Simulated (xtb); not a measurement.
xtb input (GFN2-xTB):

```bash
xtb mol.xyz --gfn 2 --sp --chrg -1 --uhf 0
```
mol.xyz:
```
8

C      0.47010656     1.19150441    -0.13042147
C     -0.87697809     0.79979085     0.06096602
C     -0.92854020    -0.60725034     0.15226684
N      0.28102695    -1.15199015     0.03449636
N      1.07144570    -0.03611763    -0.13125229
H     -1.72519928     1.46938679     0.12620483
H     -1.78504034    -1.25626841     0.29808191
H      2.05540145    -0.20063336    -0.24386353
```

Output:

```
           -------------------------------------------------
          |                Calculation Setup                |
           -------------------------------------------------

           -------------------------------------------------
          |                 G F N 2 - x T B                 |
           -------------------------------------------------

        Reference                      10.1021/acs.jctc.8b01176
      * Hamiltonian:
        H0-scaling (s, p, d)           1.850000    2.230000    2.230000
        zeta-weighting                 0.500000
      * Dispersion:
        s8                             2.700000
        a1                             0.520000
        a2                             5.000000
        s9                             5.000000
      * Repulsion:
        kExp                           1.500000    1.000000
        rExp                           1.000000
      * Coulomb:
        alpha                          2.000000
        third order                    shell-resolved
        anisotropic                    true
        a3                             3.000000
        a5                             4.000000
        cn-shift                       1.200000
        cn-exp                         4.000000
        max-rad                        5.000000

          ...................................................
          :                      SETUP                      :
          :.................................................:
          :  # basis functions                  23          :
          :  # atomic orbitals                  23          :
          :  # shells                           13          :
          :  # electrons                        26          :
          :  max. iterations                   250          :
          :  Hamiltonian                  GFN2-xTB          :
          :  restarted?                      false          :
          :  GBSA solvation                  false          :
          :  PC potential                    false          :
          :  electronic temp.          300.0000000     K    :
          :  accuracy                    1.0000000          :
          :  -> integral cutoff          0.2500000E+02      :
          :  -> integral neglect         0.1000000E-07      :
          :  -> SCF convergence          0.1000000E-05 Eh   :
          :  -> wf. convergence          0.1000000E-03 e    :
          :  Broyden damping             0.4000000          :
          :  net charge                         -1          :
          :  unpaired electrons                  0          :
          ...................................................

 iter      E             dE          RMSdq      gap      omega  full diag
   1    -14.0029709 -0.140030E+02  0.455E+00    4.34       0.0  T
   2    -14.0419630 -0.389921E-01  0.392E+00    2.86       1.0  T
   3    -14.0564878 -0.145248E-01  0.216E+00    3.51       1.0  T
   4    -14.0565379 -0.500750E-04  0.452E-01    3.44       1.0  T
   5    -14.0571198 -0.581937E-03  0.152E-01    3.54       1.0  T
   6    -14.0571293 -0.949675E-05  0.919E-02    3.54       1.0  T
   7    -14.0571415 -0.122338E-04  0.364E-02    3.55       1.0  T
   8    -14.0571435 -0.196916E-05  0.138E-02    3.56       2.6  T
   9    -14.0571445 -0.100651E-05  0.349E-03    3.56      10.1  T
  10    -14.0571445  0.433180E-07  0.334E-03    3.56      10.6  T
  11    -14.0571445 -0.545913E-07  0.810E-04    3.56      43.7  T
  12    -14.0571445 -0.293248E-08  0.450E-04    3.56      78.6  T

   *** convergence criteria satisfied after 12 iterations ***

         #    Occupation            Energy/Eh            Energy/eV
      -------------------------------------------------------------
         1        2.0000           -0.4207466             -11.4491
       ...           ...                  ...                  ...
         7        2.0000           -0.2646290              -7.2009
         8        2.0000           -0.2443060              -6.6479
         9        2.0000           -0.2115337              -5.7561
        10        2.0000           -0.1591706              -4.3313
        11        2.0000           -0.1552879              -4.2256
        12        2.0000           -0.1231441              -3.3509
        13        2.0000           -0.0911478              -2.4803 (HOMO)
        14                          0.0396341               1.0785 (LUMO)
        15                          0.1010775               2.7505
        16                          0.2418350               6.5807
        17                          0.3531151               9.6088
        18                          0.3892953              10.5933
       ...                                ...                  ...
        23                          0.8128057              22.1176
      -------------------------------------------------------------
                  HL-Gap            0.1307819 Eh            3.5588 eV
             Fermi-level           -0.0257569 Eh           -0.7009 eV

 SCC (total)                   0 d,  0 h,  0 min,  0.007 sec
 SCC setup                      ...        0 min,  0.000 sec (  0.702%)
 Dispersion                     ...        0 min,  0.000 sec (  0.396%)
 classical contributions        ...        0 min,  0.000 sec (  0.120%)
 integral evaluation            ...        0 min,  0.000 sec (  5.678%)
 iterations                     ...        0 min,  0.006 sec ( 81.316%)
 molecular gradient             ...        0 min,  0.001 sec ( 10.811%)
 printout                       ...        0 min,  0.000 sec (  0.891%)

         :::::::::::::::::::::::::::::::::::::::::::::::::::::
         ::                     SUMMARY                     ::
         :::::::::::::::::::::::::::::::::::::::::::::::::::::
         :: total energy             -13.887317705420 Eh    ::
         :: gradient norm              0.021692017584 Eh/a0 ::
         :: HOMO-LUMO gap              3.558756752045 eV    ::
         ::.................................................::
         :: SCC energy               -14.057143905581 Eh    ::
         :: -> isotropic ES            0.145357347243 Eh    ::
         :: -> anisotropic ES          0.001208799738 Eh    ::
         :: -> anisotropic XC          0.010947443450 Eh    ::
         :: -> dispersion             -0.005528709377 Eh    ::
         :: repulsion energy           0.169826200161 Eh    ::
         :: add. restraining           0.000000000000 Eh    ::
         :: total charge              -1.000000000000 e     ::
         :::::::::::::::::::::::::::::::::::::::::::::::::::::

           -------------------------------------------------
          |                Property Printout                |
           -------------------------------------------------

    * Orbital Energies and Occupations

         #    Occupation            Energy/Eh            Energy/eV
      -------------------------------------------------------------
         1        2.0000           -0.4207466             -11.4491
         2        2.0000           -0.3844139             -10.4604
         3        2.0000           -0.3618837              -9.8474
         4        2.0000           -0.3366279              -9.1601
         5        2.0000           -0.3159353              -8.5970
         6        2.0000           -0.2674788              -7.2785
         7        2.0000           -0.2646290              -7.2009
         8        2.0000           -0.2443060              -6.6479
         9        2.0000           -0.2115337              -5.7561
        10        2.0000           -0.1591706              -4.3313
        11        2.0000           -0.1552879              -4.2256
        12        2.0000           -0.1231441              -3.3509
Note: The following floating-point exceptions are signalling: IEEE_UNDERFLOW_FLAG IEEE_DENORMAL
normal termination of xtb
        13        2.0000           -0.0911478              -2.4803 (HOMO)
        14                          0.0396341               1.0785 (LUMO)
        15                          0.1010775               2.7505
        16                          0.2418350               6.5807
        17                          0.3531151               9.6088
        18                          0.3892953              10.5933
        19                          0.4270023              11.6193
        20                          0.4825912              13.1320
        21                          0.6122808              16.6610
        22                          0.6516968              17.7336
        23                          0.8128057              22.1176
      -------------------------------------------------------------
                  HL-Gap            0.1307819 Eh            3.5588 eV
             Fermi-level           -0.0257569 Eh           -0.7009 eV

     #   Z          covCN         q      C6AA      α(0)
     1   6 C        1.958    -0.319    41.010    10.342
     2   6 C        3.067    -0.100    30.447     9.048
     3   6 C        3.057     0.017    27.577     8.612
     4   7 N        1.936    -0.382    30.820     8.232
     5   7 N        3.080    -0.059    22.375     7.025
     6   1 H        0.925    -0.112     6.009     3.833
     7   1 H        0.925    -0.102     5.632     3.711
     8   1 H        0.860     0.057     2.244     2.347

 Mol. C6AA /au·bohr⁶  :       1138.263388
 Mol. C8AA /au·bohr⁸  :      26390.376045
 Mol. α(0) /au        :         53.150118

Wiberg/Mayer (AO) data.
largest (>0.10) Wiberg bond orders for each atom

 ---------------------------------------------------------------------------
     #   Z sym  total        # sym  WBO       # sym  WBO       # sym  WBO
 ---------------------------------------------------------------------------
     1   6 C    2.937 --     2 C    1.422     5 N    1.290     4 N    0.193
     2   6 C    3.932 --     1 C    1.422     3 C    1.405     6 H    0.964
                             4 N    0.106
     3   6 C    3.957 --     4 N    1.468     2 C    1.405     7 H    0.958
     4   7 N    2.893 --     3 C    1.468     5 N    1.112     1 C    0.193
                             2 C    0.106
     5   7 N    3.510 --     1 C    1.290     4 N    1.112     8 H    0.968
     6   1 H    0.987 --     2 C    0.964
     7   1 H    0.990 --     3 C    0.958
     8   1 H    0.997 --     5 N    0.968
 ---------------------------------------------------------------------------

Topologies differ in total number of bonds
Writing topology from bond orders to xtbtopo.mol

molecular dipole:
                 x           y           z       tot (Debye)
 q only:        0.463      -0.145      -0.049
   full:        0.055      -0.506       0.024       1.295
molecular quadrupole (traceless):
                xx          xy          yy          xz          yz          zz
 q only:        0.248       0.315      -3.885       0.413       0.419       3.638
  q+dip:        4.059      -0.975      -7.433      -0.021       0.776       3.374
   full:        3.732      -0.995      -8.168       0.157       0.889       4.436

           -------------------------------------------------
          | TOTAL ENERGY              -13.887317705420 Eh   |
          | GRADIENT NORM               0.021692017584 Eh/α |
          | HOMO-LUMO GAP               3.558756752045 eV   |
           -------------------------------------------------

------------------------------------------------------------------------
------------------------------------------------------------------------
 total:
 SCF:
```
